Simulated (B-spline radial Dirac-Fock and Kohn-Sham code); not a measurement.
Calculated with a radial B-spline solver, using multi-electron Dirac-Fock with separately optimised hole states, Breit and Lamb-shift corrections added in first order. Free atoms and ions in their tabulated ground configurations, energies from the vacuum level.

Task: Order these levels by binding energy, lowest first.
A. Dy 6s
B. Dy 4f
C. Db 7s
D. Pt 5d
E. As 4p
F. Nd⁺ 4f

Result: A (4.91 eV), B (5.72 eV), C (7.58 eV), E (8.36 eV), D (9.23 eV), F (11.22 eV).
